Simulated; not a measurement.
Geometry (Å), basis def2-TZVPPD:
```xyz
2

Tl     0.00000     0.00000    -0.45036
Cl     0.00000     0.00000     2.14583
```

Output of a run of the program:

```
WARN dft: RAYON_NUM_THREADS=1 ignored (pool sized by the plan → 1); use --threads N
Functional definition: HF
integrals: 0.21 GiB planned
808 factors; integrals over basis functions are off by at most 1.3e-3 eV
mean field: 0.40 GiB planned
mean field evaluation 1: about -17168.9596 eV, gradient 8.1e0 eV
mean field evaluation 2: about -17168.9918 eV, gradient 8.1e0 eV
mean field evaluation 4: about -17169.8251 eV, gradient 1.9e0 eV
mean field evaluation 8: about -17169.9039 eV, gradient 3.1e-1 eV
mean field evaluation 16: about -17169.9050 eV, gradient 1.8e-6 eV
mean field evaluation 32: about -17169.2730 eV, gradient 1.4e-1 eV
mean field evaluation 64: about -17169.9050 eV, gradient 8.4e-6 eV
mean field evaluation 96: about -17169.5568 eV, gradient 2.2e0 eV
mean field evaluation 128: about -17169.0996 eV, gradient 1.8e0 eV
mean field evaluation 160: about -17169.2613 eV, gradient 6.8e-1 eV
mean field evaluation 192: about -17169.2647 eV, gradient 4.6e-1 eV
mean field evaluation 224: about -17169.2715 eV, gradient 2.0e-1 eV
mean field evaluation 256: about -17169.1573 eV, gradient 1.9e-1 eV
mean field evaluation 288: about -17167.7478 eV, gradient 1.4e0 eV
mean field evaluation 320: about -17168.4653 eV, gradient 2.2e-3 eV
mean field evaluation 352: about -17166.7151 eV, gradient 3.9e0 eV
mean field evaluation 384: about -17166.1382 eV, gradient 2.0e-3 eV
mean field evaluation 416: about -17169.9050 eV, gradient 6.5e-4 eV
mean field evaluation 448: about -17169.1210 eV, gradient 1.8e0 eV
mean field evaluation 480: about -17168.4363 eV, gradient 8.5e-1 eV
mean field evaluation 512: about -17167.8508 eV, gradient 2.4e-1 eV
mean field evaluation 544: about -17166.9988 eV, gradient 7.2e-3 eV
mean field evaluation 576: about -17166.5267 eV, gradient 5.5e0 eV
mean field evaluation 608: about -17166.1382 eV, gradient 1.4e-3 eV
mean field evaluation 640: about -17165.8983 eV, gradient 1.1e1 eV
mean field evaluation 672: about -17169.8447 eV, gradient 7.6e-1 eV
mean field evaluation 704: about -17169.0080 eV, gradient 2.5e0 eV
mean field evaluation 736: about -17169.1513 eV, gradient 7.0e-1 eV
mean field evaluation 768: about -17167.7022 eV, gradient 1.0e0 eV
mean field evaluation 800: about -17167.8531 eV, gradient 7.1e-3 eV
mean field evaluation 832: about -17167.7742 eV, gradient 6.0e-1 eV
mean field evaluation 864: about -17169.1222 eV, gradient 2.8e-1 eV
mean field evaluation 896: about -17169.9050 eV, gradient 3.8e-3 eV
mean field evaluation 928: about -17169.2731 eV, gradient 1.9e-2 eV
mean field evaluation 960: about -17168.4653 eV, gradient 3.1e-2 eV
mean field evaluation 992: about -17165.9694 eV, gradient 6.6e0 eV
mean field evaluation 1024: about -17167.7135 eV, gradient 1.3e0 eV
mean field evaluation 1056: about -17167.0011 eV, gradient 5.8e0 eV
mean field evaluation 1088: about -17166.8614 eV, gradient 4.7e0 eV
mean field -17169.90504968 eV, -630.9823723959 hartree, gradient 1.8e-6 eV, S^2 2.057453; 20 other end points of the search recorded, 0 dependent functions left out
determinant -17169.90504968 eV, -630.9823723959 hartree, with singles and doubles -17176.33780056 eV, -631.2187716305 hartree
determinant -17169.27314542 eV, -630.9591503428 hartree, with singles and doubles -17175.42066557 eV, -631.1850675413 hartree
determinant -17169.15870945 eV, -630.9549448985 hartree, with singles and doubles -17175.31907824 eV, -631.1813342760 hartree
determinant -17168.46529954 eV, -630.9294625545 hartree, with singles and doubles -17174.91766934 eV, -631.1665827709 hartree
determinant -17167.85308716 eV, -630.9069641645 hartree, with singles and doubles -17174.17141873 eV, -631.1391585668 hartree
determinant -17166.99877553 eV, -630.8755687912 hartree, with singles and doubles -17173.14895014 eV, -631.1015835391 hartree
14 core orbitals not correlated, not the lowest: weight in the atoms' cores, before any rotation towards them, 0.971 or more for the frozen orbitals, at most 0.044 for the correlated occupied ones
reference -17169.90504968 eV, -630.9823723959 hartree; 6, 4 occupied and 87, 89 virtual orbitals, 808 factors
second order -5.65908982 eV of doubles, -0.00000000 eV of singles
coupled cluster: 0.48 GiB planned
cycle   1  -6.39034533 eV  change   -1.9e-1 eV  update   1.8e-2
cycle   2  -6.40040460 eV  change   -1.0e-2 eV  update   4.8e-3
cycle   3  -6.40286953 eV  change   -2.5e-3 eV  update   2.1e-3
cycle   4  -6.40355072 eV  change   -6.8e-4 eV  update   7.1e-4
cycle   5  -6.40375434 eV  change   -2.0e-4 eV  update   3.0e-4
cycle   6  -6.40381552 eV  change   -6.1e-5 eV  update   1.4e-4
cycle   7  -6.40384647 eV  change   -3.1e-5 eV  update   7.0e-5
cycle   8  -6.40386364 eV  change   -1.7e-5 eV  update   3.2e-5
cycle   9  -6.40386648 eV  change   -2.8e-6 eV  update   1.6e-5
cycle  10  -6.40386837 eV  change   -1.9e-6 eV  update   6.7e-6
perturbative correction -0.26733949 eV, -0.0098245452 hartree
Total energy: -17176.57625754 eV, -631.2275347630 hartree
```

### Question
Write an input that produces this run.

### Answer
Several could match; the one computed here: 
```yaml
crystal:
  periodic: [false, false, false]
  atoms:
    - {symbol: Tl, position_ang: [-0.00000000, -0.00000000, -0.45035874]}
    - {symbol: Cl, position_ang: [0.00000000, 0.00000000, 2.14582694]}
basis:
  gaussian:
    orbitals: def2-TZVPPD.json
magnetization: {spin_polarized: true, initial_magnetization: 2}
correlation: {method: ccsd_t, electrons: outside_noble_gas}
``` A basis named .json is the Basis Set Exchange file of that set.

Keys are those of the program.
